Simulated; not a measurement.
All-electron atom: neutral californium in [Rn] 5f(up 5.5, down 4.5) 7s2 (fractional occupations, a model configuration). All-electron calculation, scalar-relativistic Kohn-Sham, r2SCAN, spin-polarised, spherical densities, finite nucleus; meta-GGA in the generalised Kohn-Sham scheme; Fermi nuclear charge, rms radius 5.84 fm (estimated from 0.836 A^(1/3) + 0.57 fm). Program: a radial shooting solver on a logarithmic mesh with Libxc functionals.

Unscreened Slater integrals over Kohn-Sham orbitals (cm^-1). They are taken over the spin-up orbitals.

\begin{tabular}{lr}
integral & value \\ \hline
F0(7s,7s) & 49739 \\
F0(7s,5f) & 63605 \\
G3(7s,5f) & 3156.1 \\
F0(7s,6p) & 62056 \\
G1(7s,6p) & 5396.0 \\
F0(5f,5f) & 169880 \\
F2(5f,5f) & 82700 \\
F4(5f,5f) & 53553 \\
F6(5f,5f) & 39175 \\
F0(5f,6p) & 134880 \\
F2(5f,6p) & 58795 \\
G2(5f,6p) & 39109 \\
G4(5f,6p) & 28562 \\
F0(6p,6p) & 119690 \\
F2(6p,6p) & 65080 \\
\end{tabular}

Derived for the open shells (J is the average intra-shell exchange parameter used in DFT+U). 5f: F4/F2 = 0.648, F6/F2 = 0.474, J = (286 F2 + 195 F4 + 250 F6)/6435 = 6820 cm^-1.

Time and hardware: the run behind this took 0.42 s on one thread (processor not recorded).
